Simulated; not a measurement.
HO (SMILES [OH]), doublet, geometry from GFN2-xTB.

Input for the program:
Input:
```yaml
crystal:
  periodic: [false, false, false]
  atoms:
    - {symbol: O, position_ang: [-0.00000000, -0.00000000, -0.10703614]}
    - {symbol: H, position_ang: [0.00000000, 0.00000000, 0.85628915]}
basis:
  gaussian:
    orbitals: STO-3G
magnetization: {spin_polarized: true, initial_magnetization: 1}
correlation: {method: ccsd}
```

Question: What does this run give for the T1 diagnostic, SCF-reference <S^2>, coupled-cluster correlation energy (without the perturbative part), MP2 correlation energy, number of basis functions, total energy?

Answer: 
```yaml
T1 diagnostic: 0.004
SCF-reference <S^2>: 0.753
coupled-cluster correlation energy (without the perturbative part): -0.0241 Eh
MP2 correlation energy: -0.0155 Eh
number_of_basis_functions: 6
total_energy: -74.3860 Eh
```
